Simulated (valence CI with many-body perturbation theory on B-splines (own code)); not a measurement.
## Fr46+: E2, M1 decay

Level of theory: relativistic CI+MBPT: five valence electrons over a frozen Dirac-Fock core [Kr], radial functions for each j: 7 s, 7 p, 8 d, 6 f, 4 g, 1 h, with the one-electron correlation potential Σ1, the two-electron term Σ2, the three-electron term Σ3, Breit, model QED; selected CI, second order for the rest, scaled by the run's own slope (own B-spline code, finite nucleus).

The last digits are not significant, and no measured levels were compared; by estimate large intervals hold to a few tenths of a per cent, small ones and those within an open d or f shell to about a per cent. Excitations out of the core, of the other parity, are not computed and may begin above about 167 eV (a cautious bound); beyond it only levels of the ground parity were kept, without lifetimes.

Lines 1 to 50 of 120 in falling wavelength, among levels below 167.14 eV, chosen from the decays that carry over 1 % of a level's rate. Wavelengths and rates use the calculated energies. Electric multipoles are in the length gauge, E1 and E2 with the static RPA response of the core. S is in atomic units (e²a₀⁴ for E2 and M2, e²a₀⁶ for E3), for M1 in squared Bohr magnetons. Weak lines are less certain than strong ones. Lines between different terms over intervals too small for the method are left out, as are lines whose strength nearly cancels. The highest levels of a list are the least certain.

Levels are named by their leading jj configuration (3d3/2^4 stands for four electrons in 3d with j = 3/2), which in mixed levels can hold well under half, so a name can repeat and another be missing. Letters in brackets count levels of one name in rising energy.

```
λ vac (Å)                        Upper                        Lower  Type   A (s⁻¹)  S (a.u.)
    10270     (4d3/2^3 4d5/2^2) J=11/2  (4d3/2^3 4d5/2^2) J=7/2 [a]    E2  2.95e-07  3.62e-04
     5419      (4d3/2^3 4d5/2^2) J=9/2     (4d3/2^3 4d5/2^2) J=11/2    M1  4.71e+01  2.78e+00
     3547      (4d3/2^3 4d5/2^2) J=9/2  (4d3/2^3 4d5/2^2) J=7/2 [a]    M1  1.95e+02  3.23e+00
     2799  (4d3/2^3 4d5/2^2) J=5/2 [b]  (4d3/2^3 4d5/2^2) J=3/2 [a]    M1  3.02e+02  1.47e+00
     1991      (4d3/2^3 4d5/2^2) J=1/2  (4d3/2^3 4d5/2^2) J=3/2 [a]    M1  2.46e+03  1.44e+00
     1715  (4d3/2^3 4d5/2^2) J=7/2 [b]  (4d3/2^3 4d5/2^2) J=7/2 [a]    M1  3.60e+02  5.38e-01
     1176  (4d3/2^3 4d5/2^2) J=3/2 [b]  (4d3/2^3 4d5/2^2) J=5/2 [b]    M1  1.03e+03  2.47e-01
     1139  (4d3/2^3 4d5/2^2) J=5/2 [b]  (4d3/2^3 4d5/2^2) J=5/2 [a]    M1  4.39e+03  1.44e+00
    872.1  (4d3/2^2 4d5/2^3) J=3/2 [c]  (4d3/2^2 4d5/2^3) J=5/2 [c]    M1  5.61e+03  5.52e-01
    828.0  (4d3/2^3 4d5/2^2) J=3/2 [b]  (4d3/2^3 4d5/2^2) J=3/2 [a]    M1  3.05e+03  2.57e-01
    588.1  (4d3/2^2 4d5/2^3) J=5/2 [d]  (4d3/2^2 4d5/2^3) J=5/2 [b]    M1  9.74e+03  4.41e-01
    578.4  (4d3/2^3 4d5/2^2) J=3/2 [b]  (4d3/2^3 4d5/2^2) J=5/2 [a]    M1  2.31e+03  6.63e-02
    480.8  (4d3/2^2 4d5/2^3) J=5/2 [d]  (4d3/2^2 4d5/2^3) J=7/2 [a]    M1  9.96e+03  2.46e-01
    453.7  (4d3/2^2 4d5/2^3) J=1/2 [a]  (4d3/2^3 4d5/2^2) J=3/2 [b]    M1  6.86e+04  4.75e-01
    437.1  (4d3/2^2 4d5/2^3) J=3/2 [a]  (4d3/2^3 4d5/2^2) J=3/2 [b]    M1  3.10e+04  3.84e-01
    430.9  (4d3/2^2 4d5/2^3) J=5/2 [b]  (4d3/2^3 4d5/2^2) J=3/2 [b]    M1  3.79e+04  6.75e-01
    400.1       (4d3/2 4d5/2^4) J=11/2  (4d3/2^2 4d5/2^3) J=9/2 [c]    M1  1.27e+04  3.62e-01
    371.1  (4d3/2^2 4d5/2^3) J=5/2 [c]  (4d3/2^3 4d5/2^2) J=3/2 [b]    M1  2.00e+05  2.27e+00
    369.5  (4d3/2^2 4d5/2^3) J=3/2 [b]  (4d3/2^3 4d5/2^2) J=3/2 [b]    M1  4.18e+03  3.13e-02
    364.2  (4d3/2^2 4d5/2^3) J=9/2 [a]  (4d3/2^3 4d5/2^2) J=7/2 [b]    M1  7.61e+04  1.36e+00
    358.2  (4d3/2^2 4d5/2^3) J=7/2 [a]  (4d3/2^3 4d5/2^2) J=5/2 [b]    M1  1.39e+05  1.89e+00
    357.6  (4d3/2^2 4d5/2^3) J=5/2 [a]  (4d3/2^3 4d5/2^2) J=3/2 [a]    M1  3.58e+04  3.64e-01
    349.9    (4d3/2 4d5/2^4) J=3/2 [a]  (4d3/2^2 4d5/2^3) J=1/2 [b]    M1  3.35e+04  2.13e-01
    349.7  (4d3/2^2 4d5/2^3) J=5/2 [a]  (4d3/2^3 4d5/2^2) J=7/2 [a]    M1  1.01e+05  9.62e-01
    344.3  (4d3/2^3 4d5/2^2) J=5/2 [a]        (4d3/2^4 4d5/2) J=5/2    M1  7.78e+05  7.06e+00
    343.7  (4d3/2^2 4d5/2^3) J=1/2 [a]      (4d3/2^3 4d5/2^2) J=1/2    M1  3.02e+05  9.08e-01
    341.3  (4d3/2^2 4d5/2^3) J=7/2 [a]      (4d3/2^3 4d5/2^2) J=9/2    M1  2.00e+05  2.35e+00
    339.6  (4d3/2^2 4d5/2^3) J=1/2 [b]  (4d3/2^3 4d5/2^2) J=3/2 [b]    M1  2.34e+04  6.81e-02
    334.5     (4d3/2^2 4d5/2^3) J=11/2      (4d3/2^3 4d5/2^2) J=9/2    M1  8.66e+04  1.44e+00
    334.1  (4d3/2^2 4d5/2^3) J=3/2 [a]      (4d3/2^3 4d5/2^2) J=1/2    M1  7.43e+04  4.11e-01
    332.4  (4d3/2^2 4d5/2^3) J=5/2 [b]  (4d3/2^3 4d5/2^2) J=7/2 [b]    M1  8.83e+04  7.22e-01
    332.4    (4d3/2 4d5/2^4) J=7/2 [a]  (4d3/2^2 4d5/2^3) J=5/2 [c]    M1  1.44e+05  1.57e+00
    328.2    (4d3/2 4d5/2^4) J=5/2 [a]  (4d3/2^2 4d5/2^3) J=3/2 [a]    M1  1.72e+05  1.35e+00
    328.2  (4d3/2^2 4d5/2^3) J=9/2 [a]      (4d3/2^3 4d5/2^2) J=9/2    M1  7.44e+03  9.75e-02
    326.6        (4d3/2 4d5/2^4) J=9/2  (4d3/2^2 4d5/2^3) J=7/2 [c]    M1  1.15e+05  1.49e+00
    321.8    (4d3/2 4d5/2^4) J=3/2 [a]  (4d3/2^2 4d5/2^3) J=5/2 [c]    M1  1.61e+05  7.95e-01
    318.6  (4d3/2^2 4d5/2^3) J=3/2 [a]  (4d3/2^3 4d5/2^2) J=5/2 [b]    M1  2.60e+05  1.25e+00
    318.4    (4d3/2 4d5/2^4) J=7/2 [a]  (4d3/2^2 4d5/2^3) J=9/2 [b]    M1  1.32e+05  1.26e+00
    315.4  (4d3/2^2 4d5/2^3) J=5/2 [b]  (4d3/2^3 4d5/2^2) J=5/2 [b]    M1  3.02e+05  2.11e+00
    315.1     (4d3/2^2 4d5/2^3) J=11/2     (4d3/2^3 4d5/2^2) J=11/2    M1  5.12e+05  7.12e+00
    311.3  (4d3/2^2 4d5/2^3) J=7/2 [a]  (4d3/2^3 4d5/2^2) J=7/2 [a]    M1  3.21e+05  2.88e+00
    309.7    (4d3/2 4d5/2^4) J=5/2 [b]  (4d3/2^2 4d5/2^3) J=7/2 [c]    M1  8.15e+04  5.38e-01
    309.4  (4d3/2^2 4d5/2^3) J=9/2 [a]     (4d3/2^3 4d5/2^2) J=11/2    M1  1.99e+05  2.19e+00
    308.2       (4d3/2 4d5/2^4) J=11/2  (4d3/2^2 4d5/2^3) J=9/2 [b]    M1  1.18e+05  1.53e+00
    307.6  (4d3/2^2 4d5/2^3) J=9/2 [b]  (4d3/2^3 4d5/2^2) J=7/2 [b]    M1  8.96e+04  9.67e-01
    301.5  (4d3/2^2 4d5/2^3) J=5/2 [a]  (4d3/2^3 4d5/2^2) J=5/2 [a]    M1  1.42e+06  8.68e+00
    300.5  (4d3/2^2 4d5/2^3) J=7/2 [b]  (4d3/2^3 4d5/2^2) J=7/2 [b]    M1  1.02e+05  8.24e-01
    300.4  (4d3/2^2 4d5/2^3) J=9/2 [a]  (4d3/2^3 4d5/2^2) J=7/2 [a]    M1  3.13e+05  3.15e+00
    297.4  (4d3/2^3 4d5/2^2) J=7/2 [a]        (4d3/2^4 4d5/2) J=5/2    M1  3.65e+05  2.85e+00
    295.6  (4d3/2^2 4d5/2^3) J=5/2 [c]  (4d3/2^3 4d5/2^2) J=7/2 [b]    M1  3.09e+05  1.78e+00
```

Run time: the run behind this took 8.2 min of wall time on one thread of Intel Xeon at 2.3 GHz. The host was shared with other jobs.
